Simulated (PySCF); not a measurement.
## A survey of 15N NMR shifts

Level of theory: σ from GIAO-PBE0/pcSseg-1, structure optimised with GFN2-xTB, in PySCF 2.14 (one averaged value for each set of equivalent atoms, gas phase, a single conformation, relativity neglected).

Shieldings were converted by a linear fit to measured shifts: 15N (scatter 6.3 ppm rms vs CH3NO2, solution or neat liquid). Occasional misses reach two or three times the rms, and more in compound classes unlike the fitted ones.

Problem. Give the 15N shifts of `Fc1cccc2snnc12`, `C[SiH](C)n1ccc(C#N)n1`, `C#Cc1cnn(C)c1C(C)=S`.

Solution. 
| compound | environment | δ (ppm) |
| --- | --- | --- |
| [F:1][c:2]1[cH:3][cH:4][cH:5][c:6]2[s:7][n:8][n:9][c:10]12 | N9: pyridine-type nitrogen of an azole | 41.2 |
| [F:1][c:2]1[cH:3][cH:4][cH:5][c:6]2[s:7][n:8][n:9][c:10]12 | N8: pyridine-type nitrogen of an azole | 35.3 |
| [CH3:1][SiH:2]([CH3:3])[n:4]1[cH:5][cH:6][c:7]([C:8]#[N:9])[n:10]1 | N10: pyridine-type nitrogen of an azole | -53.0 |
| [CH3:1][SiH:2]([CH3:3])[n:4]1[cH:5][cH:6][c:7]([C:8]#[N:9])[n:10]1 | N9: nitrile nitrogen | -99.5 |
| [CH3:1][SiH:2]([CH3:3])[n:4]1[cH:5][cH:6][c:7]([C:8]#[N:9])[n:10]1 | N4: pyrrole-type ring nitrogen | -164.5 |
| [CH:1]#[C:2][c:3]1[cH:4][n:5][n:6]([CH3:7])[c:8]1[C:9]([CH3:10])=[S:11] | N5: pyridine-type nitrogen of an azole | -50.2 |
| [CH:1]#[C:2][c:3]1[cH:4][n:5][n:6]([CH3:7])[c:8]1[C:9]([CH3:10])=[S:11] | N6: pyrrole-type ring nitrogen | -175.2 |

Problem. Order these by 15N shift, lowest first.
A. C#C[C@@H]1C=C1C#N
B. CCc1cpc(N(C)C)o1
C. C/C(F)=C(\C)CN
D. OCC[C@@H]([SiH3])[SiH2]N[SiH3]
E. N#CCCP1CCOCC1

Solution. D (-394.8 ppm, nitrogen bonded to 2 Si, H), C (-360.3 ppm, amine nitrogen), B (-306.8 ppm, aniline-type nitrogen), E (-116.3 ppm, nitrile nitrogen), A (-62.4 ppm, nitrile nitrogen).

Time and hardware: 8 timed runs behind this (PBE0/pcSseg-1 NMR shielding; inputs of 10 to 23 atoms) needed 24 s to 2.2 min of wall time each (median 68 s), on one thread of various Arm Neoverse and Intel Xeon processors (where recorded). Some hosts were shared, so the times are rough.
